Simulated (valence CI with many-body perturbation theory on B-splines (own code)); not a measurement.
**Which ion has this spectrum?**

A relativistic CI+MBPT calculation for an atom or ion with 34 electrons gives these levels (eV):

```csv
J,Parity,E,g
2,even,0.00,1.32
0,even,16.39,
2,odd,307.08,1.04
0,odd,312.85,
1,odd,314.67,1.07
3,odd,314.88,1.06
4,odd,493.25,1.24
2,odd,502.80,1.21
3,odd,520.49,1.22
1,odd,528.00,1.07
2,even,620.33,0.77
0,even,638.08,
3,even,812.14,1.06
4,even,814.65,1.03
```

The energies are calculated, and their last digits are not significant.

(1) Which is it?
A. Fl80+
B. Ts83+
C. Cn78+
D. Rg77+

Results:

(1) A. Fl80+, ground level (4s^2 4p1/2^2 4p3/2^2) J=2.

Cost: the calculation behind this took 11 min on one thread of Intel Xeon at 2.3 GHz. The host was shared, so the time is rough.
